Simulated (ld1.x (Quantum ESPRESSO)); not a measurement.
# Zn: TM pseudisation with PBE, scalar-relativistic reference atom.

ld1.x (Quantum ESPRESSO) 7.5 was run on this input:

```
&input
   title='Zn', zed=30., rel=1, dft='PBE', iswitch=3,
   config='[Ar] 3d10 4s0 4p0',
   nld=3, rlderiv=1.85, eminld=-4.0, emaxld=5.0, deld=0.02
 /
 &inputp
   pseudotype=2, tm=.true., lloc=2,
   nlcc=.false.,
   file_pseudopw='Zn.UPF', file_wfcaegen='ae.wfc', file_wfcncgen='nc.wfc', file_beta='beta', file_chi='chi'
 /
3
4S  1  0   0.00   0.00  1.60  1.60  0.0
4P  2  1   0.00   0.00  1.70  1.70  0.0
3D  3  2  10.00   0.00  0.95  0.95  0.0
 &test
   configts(1)='3d10 4s0 4p0'
 /
```

Command:

```bash
ld1.x < Zn.in > Zn.out
```

Resulting log (shortened: banner, matrices, multipoles, cross overlaps and the repeated all-electron block are left out):

```
Program LD1 v.7.5
     --------------------------- All-electron run ----------------------------

     Zn
     scalar relativistic calculation

     atomic number is 30.00
     dft =PBE   lsd =0 sic =0 latt =0  beta=0.20 tr2=1.0E-14
     Exchange-correlation= PBE
                           (   1   4   3   4   0   0   0)
     mesh =1201 r(mesh) =  99.36527 a.u. xmin = -7.00 dx = 0.01250
     1 Ry =  13.60569312 eV, c = 137.03599908

     n l     nl                  e(Ry)          e(Ha)          e(eV)
     1 0     1S 1( 2.00)      -701.6752      -350.8376     -9546.7768
     2 0     2S 1( 2.00)       -86.6442       -43.3221     -1178.8539
     2 1     2P 1( 6.00)       -75.3062       -37.6531     -1024.5927
     3 0     3S 1( 2.00)       -11.0331        -5.5166      -150.1132
     3 1     3P 1( 6.00)        -7.6665        -3.8332      -104.3080
     3 2     3D 1(10.00)        -2.2679        -1.1339       -30.8560
     4 0     4S 1( 0.00)        -1.6926        -0.8463       -23.0292
     4 1     4P 1( 0.00)        -1.1508        -0.5754       -15.6578

     final scf error:  5.9E-15 reached in  30 iterations

     Etot =   -3589.958585 Ry,   -1794.979293 Ha,  -48843.874834 eV

     Ekin =    3647.173216 Ry,    1823.586608 Ha,   49622.319549 eV
     Encl =   -8608.324907 Ry,   -4304.162454 Ha, -117122.226993 eV
     Eh   =    1513.352001 Ry,     756.676000 Ha,   20590.202907 eV
     Exc  =    -142.158895 Ry,     -71.079447 Ha,   -1934.170296 eV

     normalization and overlap integrals

     s(1S/1S) =  1.000000  <r> =   0.0503  <r2> =    0.0034  r(max) =   0.0329
     s(2S/2S) =  1.000000  <r> =   0.2262  <r2> =    0.0604  r(max) =   0.1894
     s(2P/2P) =  1.000000  <r> =   0.1983  <r2> =    0.0482  r(max) =   0.1513
     s(3S/3S) =  1.000000  <r> =   0.6817  <r2> =    0.5371  r(max) =   0.5908
     s(3P/3P) =  1.000000  <r> =   0.7139  <r2> =    0.6021  r(max) =   0.5908
     s(3D/3D) =  1.000000  <r> =   0.8803  <r2> =    1.0203  r(max) =   0.5691
     s(4S/4S) =  1.000000  <r> =   2.2177  <r2> =    5.5983  r(max) =   1.8895
     s(4P/4P) =  1.000000  <r> =   2.6963  <r2> =    8.3110  r(max) =   2.3078

     ------------------------ End of All-electron run ------------------------

     --------------------- Generating NC pseudopotential ---------------------

      Generating local pot.: lloc=2, matching radius rcloc =   0.9500

      Wfc   4S  rcut= 1.606  Using Troullier-Martins method

      Wfc   4P  rcut= 1.688  Using Troullier-Martins method

     ------------------- End of pseudopotential generation -------------------

     Computing logarithmic derivative in   1.85442
     Computing logarithmic derivative in   1.85442
     Computing the partial wave expansion
     R is outside the sphere for l=    0 j= 0.00
     R is outside the sphere for l=    1 j= 0.00
       no projector for channel:   2

     ---------------------- Testing the pseudopotential ----------------------

     Zn
     scalar relativistic calculation

     atomic number is 30.00   valence charge is 12.00
     dft =PBE   lsd =0 sic =0 latt =0  beta=0.20 tr2=1.0E-14
     mesh =1201 r(mesh) =  99.36527 xmin = -7.00 dx = 0.01250

     n l     nl             e AE (Ry)        e PS (Ry)    De AE-PS (Ry)
     3 2     3D   1(10.00)       -2.26787       -2.26788        0.00001
     1 0     4S   1( 0.00)       -1.69262       -1.69262        0.00000
     2 1     4P   1( 0.00)       -1.15083       -1.15082       -0.00001

     eps = 4.7E-15  iter = 17

     Etot =   -3589.958585 Ry,   -1794.979293 Ha,  -48843.874834 eV
     Etotps =  -122.499821 Ry,     -61.249911 Ha,   -1666.694978 eV

     Ekin =     197.278407 Ry,      98.639203 Ha,    2684.109464 eV
     Encl =    -407.302963 Ry,    -203.651482 Ha,   -5541.639126 eV
     Ehrt =     105.018882 Ry,      52.509441 Ha,    1428.854679 eV
     Ecxc =     -17.494147 Ry,      -8.747073 Ha,    -238.019996 eV

     ---------------------- End of pseudopotential test ----------------------
```

Note: ghost states, extra bound levels that the all-electron valence spectrum of the same l lacks: s at -517.3 eV, p at -204.6 eV. A true bound ghost makes a file unfit for plane-wave use.

Generation and configuration tests took about 1.5 s on one core of a shared server CPU.

Transferability test of the new file with ld1.x, input:

```
&input
   title='Zn', zed=30., rel=1, dft='PBE', iswitch=2,
   config='[Ar] 3d10 4s0 4p0'
 /
 &test
   file_pseudo='Zn.UPF', nconf=8,
   configts(1)='3d10 4s0 4p0',
   configts(2)='3d10 4s2 4p0',
   configts(3)='3d10 4s1 4p0',
   configts(4)='3d9 4s0 4p0',
   configts(5)='3d9 4s2 4p1',
   configts(6)='3d8 4s0 4p0',
   configts(7)='3d10 4s0 4p2',
   configts(8)='3d9 4s2 4p0'
 /
```

```bash
ld1.x < Zn.test.in > Zn.test.out
```

Pseudopotential blocks of its output, shortened (energy terms left out; the distinct warnings before each block abridged to one line each):

```
     ---------------------- Testing the pseudopotential ----------------------

     n l     nl             e AE (Ry)        e PS (Ry)    De AE-PS (Ry)
     3 2     3D   1(10.00)       -2.26787       -2.26788        0.00001
     1 0     4S   1( 0.00)       -1.69262       -1.69262        0.00000
     2 1     4P   1( 0.00)       -1.15083       -1.15082       -0.00001

     eps = 4.6E-15  iter = 17

     Etot =   -3589.958585 Ry,   -1794.979293 Ha,  -48843.874834 eV
     Etotps =  -122.499821 Ry,     -61.249911 Ha,   -1666.694979 eV

     ---------------------- End of pseudopotential test ----------------------

          ---------------------- Testing the pseudopotential ----------------------

     n l     nl             e AE (Ry)        e PS (Ry)    De AE-PS (Ry)
     3 2     3D   1(10.00)       -0.74529       -0.75792        0.01263  !
     1 0     4S   1( 2.00)       -0.43941       -0.44308        0.00367
     2 1     4P   1( 0.00)       -0.08200       -0.08301        0.00101

     eps = 8.7E-15  iter = 32

     Etot =   -3592.040867 Ry,   -1796.020433 Ha,  -48872.205716 eV
     Etotps =  -124.589098 Ry,     -62.294549 Ha,   -1695.121035 eV
     dEtot_ae =      -2.082281 Ry
     dEtot_ps =      -2.089277 Ry,   Delta E=       0.006995 Ry

     ---------------------- End of pseudopotential test ----------------------

          ---------------------- Testing the pseudopotential ----------------------

     n l     nl             e AE (Ry)        e PS (Ry)    De AE-PS (Ry)
     3 2     3D   1(10.00)       -1.45234       -1.46149        0.00915  !
     1 0     4S   1( 1.00)       -1.02881       -1.03302        0.00421
     2 1     4P   1( 0.00)       -0.57164       -0.57410        0.00245

     eps = 7.9E-16  iter = 28

     Etot =   -3591.314101 Ry,   -1795.657050 Ha,  -48862.317563 eV
     Etotps =  -123.858051 Ry,     -61.929026 Ha,   -1685.174634 eV
     dEtot_ae =      -1.355516 Ry
     dEtot_ps =      -1.358230 Ry,   Delta E=       0.002714 Ry

     ---------------------- End of pseudopotential test ----------------------

          Warning: n=1, l=0 expected 0 nodes, found 1
     ---------------------- Testing the pseudopotential ----------------------

     n l     nl             e AE (Ry)        e PS (Ry)    De AE-PS (Ry)
     3 2     3D   1( 9.00)       -3.72772       -3.74888        0.02116  !
     1 0     4S   1( 0.00)       -2.61361       -2.61361        0.00000
     2 1     4P   1( 0.00)       -1.95828       -1.94803       -0.01025  !

     eps = 1.7E-15  iter = 12

     Etot =   -3586.979404 Ry,   -1793.489702 Ha,  -48803.341013 eV
     Etotps =  -119.511917 Ry,     -59.755959 Ha,   -1626.042470 eV
     dEtot_ae =       2.979181 Ry
     dEtot_ps =       2.987904 Ry,   Delta E=      -0.008723 Ry

     ---------------------- End of pseudopotential test ----------------------

          ---------------------- Testing the pseudopotential ----------------------

     n l     nl             e AE (Ry)        e PS (Ry)    De AE-PS (Ry)
     3 2     3D   1( 9.00)       -1.33743       -1.37682        0.03939  !
     1 0     4S   1( 2.00)       -0.63629       -0.63680        0.00051
     2 1     4P   1( 1.00)       -0.19071       -0.19087        0.00016

     eps = 6.4E-15  iter = 36

     Etot =   -3591.140966 Ry,   -1795.570483 Ha,  -48859.961944 eV
     Etotps =  -123.665457 Ry,     -61.832728 Ha,   -1682.554255 eV
     dEtot_ae =      -1.182381 Ry
     dEtot_ps =      -1.165635 Ry,   Delta E=      -0.016745 Ry

     ---------------------- End of pseudopotential test ----------------------

          Warning: n=2, l=1 expected 0 nodes, found 1
     ---------------------- Testing the pseudopotential ----------------------

     n l     nl             e AE (Ry)        e PS (Ry)    De AE-PS (Ry)
     3 2     3D   1( 8.00)       -5.39104       -5.46084        0.06979  !
     1 0     4S   1( 0.00)       -3.64200       -4.41360        0.77160  !
     2 1     4P   1( 0.00)       -2.88474       -3.44353        0.55880  !

     eps = 2.3E-15  iter = 12

     Etot =   -3582.436132 Ry,   -1791.218066 Ha,  -48741.526649 eV
     Etotps =  -114.925124 Ry,     -57.462562 Ha,   -1563.635966 eV
     dEtot_ae =       7.522453 Ry
     dEtot_ps =       7.574698 Ry,   Delta E=      -0.052245 Ry

     ---------------------- End of pseudopotential test ----------------------

          ---------------------- Testing the pseudopotential ----------------------

     n l     nl             e AE (Ry)        e PS (Ry)    De AE-PS (Ry)
     3 2     3D   1(10.00)       -1.04121       -1.04761        0.00641  !
     1 0     4S   1( 0.00)       -0.62419       -0.62639        0.00220
     2 1     4P   1( 2.00)       -0.21038       -0.21132        0.00094

     eps = 1.4E-15  iter = 20

     Etot =   -3591.264871 Ry,   -1795.632436 Ha,  -48861.647761 eV
     Etotps =  -123.809018 Ry,     -61.904509 Ha,   -1684.507502 eV
     dEtot_ae =      -1.306286 Ry
     dEtot_ps =      -1.309196 Ry,   Delta E=       0.002910 Ry

     ---------------------- End of pseudopotential test ----------------------

          ---------------------- Testing the pseudopotential ----------------------

     n l     nl             e AE (Ry)        e PS (Ry)    De AE-PS (Ry)
     3 2     3D   1( 9.00)       -1.93404       -1.96949        0.03546  !
     1 0     4S   1( 2.00)       -1.16804       -1.16765       -0.00039
     2 1     4P   1( 0.00)       -0.65977       -0.65897       -0.00080

     eps = 9.9E-15  iter = 38

     Etot =   -3590.725187 Ry,   -1795.362593 Ha,  -48854.304978 eV
     Etotps =  -123.249815 Ry,     -61.624907 Ha,   -1676.899157 eV
     dEtot_ae =      -0.766601 Ry
     dEtot_ps =      -0.749993 Ry,   Delta E=      -0.016608 Ry

     ---------------------- End of pseudopotential test ----------------------
```
